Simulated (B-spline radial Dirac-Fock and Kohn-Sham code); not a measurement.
## Magnetic form factor of the 4f shell of Ac⁴⁰⁺

System: the Ac⁴⁰⁺ ion, configuration [Kr] 4d10 4f3.

Calculated with an atomic code on a B-spline grid, using Dirac-Fock orbitals of the configuration average with a finite nucleus. ⟨j_K⟩ is the integral of the 4f radial density with the spherical Bessel function j_K(4πsr), s = sin θ/λ.

Hund's rules give S = 3/2, L = 6, J = 9/2 for 4f3, so g = 0.727, and the dipole approximation is F = ⟨j0⟩ + C₂⟨j2⟩ with C₂ = (2 − g)/g = 1.750.

```
s (Å⁻¹)    ⟨j0⟩    ⟨j2⟩    ⟨j4⟩    ⟨j6⟩  F (dipole)
      0  1.0000  0.0000  0.0000  0.0000      1.0000
   0.05  0.9979  0.0009  0.0000  0.0000      0.9994
    0.1  0.9914  0.0034  0.0000  0.0000      0.9974
   0.15  0.9808  0.0076  0.0000  0.0000      0.9942
    0.2  0.9662  0.0134  0.0001  0.0000      0.9897
   0.25  0.9476  0.0207  0.0002  0.0000      0.9839
    0.3  0.9254  0.0294  0.0003  0.0000      0.9768
   0.35  0.8998  0.0392  0.0006  0.0000      0.9684
    0.4  0.8710  0.0501  0.0011  0.0000      0.9588
   0.45  0.8395  0.0619  0.0016  0.0000      0.9479
    0.5  0.8056  0.0744  0.0024  0.0001      0.9357
    0.6  0.7318  0.1006  0.0048  0.0001      0.9078
    0.7  0.6527  0.1272  0.0083  0.0003      0.8752
    0.8  0.5712  0.1527  0.0131  0.0007      0.8384
    0.9  0.4899  0.1759  0.0192  0.0013      0.7977
      1  0.4114  0.1957  0.0266  0.0022      0.7538
    1.1  0.3374  0.2114  0.0351  0.0035      0.7073
    1.2  0.2694  0.2227  0.0444  0.0053      0.6590
    1.4  0.1548  0.2316  0.0643  0.0105      0.5601
    1.6  0.0704  0.2242  0.0836  0.0177      0.4627
```

Radial moments of the shell: ⟨r²⟩ = 0.1167, ⟨r⁴⟩ = 0.02167, ⟨r⁶⟩ = 0.005888 in powers of bohr.
